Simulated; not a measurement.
Two members of one family (BH3 adduct), computed with an electronic-structure code in the gas phase. Binding counts from free atoms in the multiplicity of their measured ground term, without zero-point energy. The structures are stationary points that may keep the symmetry of their start.

First: B(NHMe2)H3 (singlet, charge 0, PBE0-D4/def2-SVP geometry).

```csv
atom,x (Å),y (Å),z (Å)
B1,-0.917,-0.850,0.858
N2,-0.239,0.104,-0.278
C3,0.837,-0.586,-0.999
C4,0.206,1.386,0.280
H5,-0.993,0.291,-0.940
H6,0.438,-1.509,-1.435
H7,1.618,-0.857,-0.276
H8,1.267,0.053,-1.787
H9,0.627,2.039,-0.500
H10,-0.647,1.877,0.765
H11,0.966,1.184,1.045
H12,-1.300,-1.852,0.265
H13,-1.838,-0.195,1.334
H14,-0.025,-1.084,1.669
```

```json
{"level": "PBE-D4/def2-TZVPD", "HOMO (eV)": "-6.34", "LUMO (eV)": "-0.83", "gap (eV)": "5.51", "binding per atom (eV)": "3.74"}
{"level": "revPBE-D4/def2-TZVP", "HOMO (eV)": "-6.29", "LUMO (eV)": "-0.30", "gap (eV)": "5.99", "binding per atom (eV)": "3.66"}
{"level": "PBE0-D4/def2-SVP", "HOMO (eV)": "-7.52", "LUMO (eV)": "0.99", "gap (eV)": "8.51", "binding per atom (eV)": "3.72"}
{"level": "PBE0-D4/def2-TZVP", "HOMO (eV)": "-7.67", "LUMO (eV)": "0.45", "gap (eV)": "8.12", "binding per atom (eV)": "3.69"}
{"level": "PBE0-D4/def2-TZVPD", "HOMO (eV)": "-7.68", "LUMO (eV)": "-0.16", "gap (eV)": "7.52", "binding per atom (eV)": "3.70"}
```

Second: B(phosphinine)H3 (singlet, charge 0, PBE0-D4/def2-SVP geometry).

| atom | x (Å) | y (Å) | z (Å) |
| --- | --- | --- | --- |
| B1 | 0.502 | -0.906 | -2.575 |
| P2 | 0.147 | -0.308 | -0.793 |
| C3 | 1.239 | -0.253 | 0.526 |
| C4 | 0.871 | 0.246 | 1.773 |
| C5 | -0.399 | 0.745 | 2.068 |
| C6 | -1.435 | 0.788 | 1.134 |
| C7 | -1.313 | 0.346 | -0.180 |
| H8 | 2.251 | -0.634 | 0.366 |
| H9 | 1.624 | 0.245 | 2.568 |
| H10 | -0.591 | 1.117 | 3.078 |
| H11 | -2.401 | 1.190 | 1.453 |
| H12 | -2.169 | 0.404 | -0.858 |
| H13 | -0.571 | -1.341 | -2.960 |
| H14 | 1.382 | -1.740 | -2.434 |
| H15 | 0.865 | 0.100 | -3.166 |

**Question.** Estimate how these quantities change from the first to the second (second minus first).

**Answer.** 
```tsv
level	Δ HOMO (eV)	Δ LUMO (eV)	Δ gap (eV)	Δ binding per atom (eV)
PBE-D4/def2-TZVPD	-0.06	-1.82	-1.76	0.75
revPBE-D4/def2-TZVP	-0.05	-2.26	-2.21	0.72
PBE0-D4/def2-SVP	0.16	-2.83	-2.99	0.72
PBE0-D4/def2-TZVP	0.31	-2.31	-2.62	0.71
PBE0-D4/def2-TZVPD	0.31	-1.72	-2.03	0.71
```

Wall time of the runs with 14 to 15 atoms in the input: PBE0-D4/def2-SVP single point (2 runs), 0.95 to 4.2 s each; revPBE-D4/def2-TZVP single point (3 runs), 1.4 to 14 s each; PBE0-D4/def2-TZVP single point (6 runs), 1.6 to 49 s each; PBE-D4/def2-TZVPD single point (4 runs), 2.2 to 44 s each; PBE0-D4/def2-TZVPD single point (3 runs), 2.6 to 18 s each; PBE0-D4/def2-SVP relaxation (2 runs), 8 to 37 s each. They ran on 4 threads of Arm Neoverse V1 or Intel Xeon at 2.5 GHz. Launch command of the longest: `dft run in.yaml --threads 4 --pin off --events-out ev --progress --plain --max-ram 4787MiB`. The times give a sense of scale, and aren't a controlled comparison. The hosts were shared, so the times are rough. The program was a development build.
